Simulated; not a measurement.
All-electron atom: At III in [Xe] 4f14 5d10 6p5 (not the ground configuration).

Method: scalar-relativistic Kohn-Sham, LDA (Slater exchange, Perdew-Zunger correlation), spin-polarised, spherical densities, finite nucleus; open shells are filled with parallel spins first (spin-orbit coupling, left out, can overturn this in heavy ions); Fermi nuclear charge, rms radius 5.5391 fm; computed with a radial shooting solver on a logarithmic mesh with Libxc functionals.

Energy parts (Ry):
total: -45691.7240
kinetic: 52147.0962
electron-nucleus: -114337.8410
Hartree: 17295.7721
exchange-correlation: -796.7514

Orbitals (lengths in bohr, moments of r in powers of bohr; r(90%) holds 90 % of the orbital's charge):
orbital  occ.  eigenvalue (Ry)  r(90%)
1s up       1        -7041.655  0.0281
1s down     1        -7041.653  0.0281
2s up       1        -1278.198   0.100
2s down     1        -1278.197   0.100
2p up       3        -1088.316  0.0961
2p down     3        -1088.315  0.0961
3s up       1        -313.1238   0.244
3s down     1        -313.1226   0.244
3p up       3        -259.2271   0.252
3p down     3        -259.2258   0.252
3d up       5        -206.5426   0.237
3d down     5        -206.5413   0.237
4s up       1        -74.96787   0.521
4s down     1        -74.96598   0.521
4p up       3        -57.30313   0.562
4p down     3        -57.30108   0.562
4d up       5        -37.58726   0.604
4d down     5        -37.58501   0.604
4f up       7        -16.00195   0.657
4f down     7        -15.99952   0.657
5s up       1        -15.37828    1.12
5s down     1        -15.37314    1.12
5p up       3        -10.25472    1.28
5p down     3        -10.24878    1.28
5d up       5         -4.55913    1.65
5d down     5         -4.54728    1.64
6p up       3         -1.84611    3.31
6p down     2         -1.80380    3.33

The highest occupied level is 6p down at -24.542 eV. The density falls to 0.001 e/bohr^3 at r = 4.13 bohr. The electron density at the nucleus is 3.789e+06 e/bohr^3 (large components only). Summed over all electrons, <r^2> = 57.22 bohr^2, which gives a Langevin (diamagnetic) susceptibility term of -45.3 x 10^-6 cm^3/mol. Spin moment in Bohr magnetons: 1. The spin density at the nucleus is -0.3775 e/bohr^3 (1s -0.4839, 2s 0.1423, 3s 0.1093, 4s -0.0239, 5s -0.1212).

Timing: the run behind this took 0.27 s of wall time on one thread of Arm Neoverse V2. The host was shared with other jobs, which can slow a run.
